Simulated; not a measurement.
Results of a calculation; reference values are marked as such.
At7+, 78 electrons, occupied as [Xe] 4f14 5d9 6s1 (not the ground configuration). Code: a radial shooting solver on a logarithmic mesh with Libxc functionals. Model: scalar-relativistic Kohn-Sham, PBE, spin-polarised, spherical densities, finite nucleus; open shells are filled with parallel spins first (spin-orbit coupling, left out, can overturn this in heavy ions); Fermi nuclear charge, rms radius 5.5391 fm.

Radial electron density D(r) = 4 pi r^2 rho(r):

r (bohr)  D(r) (e/bohr)   spin D(r)
0.002888          56.32     0.00934
0.003336          65.35      0.0106
0.003852          74.94      0.0118
0.004449          84.78      0.0128
0.005138          94.43      0.0135
0.005934          103.4      0.0138
0.006853          110.9      0.0135
0.007914          116.5      0.0125
0.00914           119.5      0.0106
0.01056           119.8     0.00798
0.01219           117.4     0.00492
0.01408           113.3     0.00195
0.01626           108.9  -0.0000303
0.01878           106.2   0.0000719
0.02169           107.3     0.00339
0.02504           113.6      0.0107
0.02892           125.2      0.0220
0.0334            140.0      0.0362
0.03858           153.9      0.0513
0.04455           162.2      0.0653
0.05145           161.3      0.0780
0.0599            150.9      0.0936
0.06917           137.4       0.116
0.07989           128.6       0.148
0.09226           130.4       0.183
0.1066            141.5       0.198
0.1231            152.5       0.168
0.1421            151.6      0.0915
0.1641            134.3      0.0111
0.1895            109.2     0.00564
0.2189            91.63       0.124
0.2528            90.63       0.314
0.292             100.4       0.433
0.3372            105.8       0.368
0.3894            96.14       0.172
0.4497            74.46      0.0487
0.5194            51.99       0.167
0.5998            37.44       0.498
0.6927            31.25       0.857
0.8               28.43        1.09
0.9239            24.57        1.21
1.067             18.78        1.32
1.232             12.54        1.42
1.423             7.393        1.41
1.644             3.894        1.20
1.898             1.829       0.823
2.192            0.7473       0.446
2.532            0.2548       0.186
2.924           0.06838      0.0567
3.377           0.01350      0.0121
3.9            0.001837     0.00173
4.504         0.0001618    0.000157

D(r) has 4 maxima, at r = 0.00998, 0.0471, 0.131, 0.332 bohr, and minima at 0.0195, 0.0838, 0.237 bohr, inside which lie 1.86, 10.93, 30.12 electrons.

Cost: the run behind this took 0.28 s on one thread (processor not recorded).
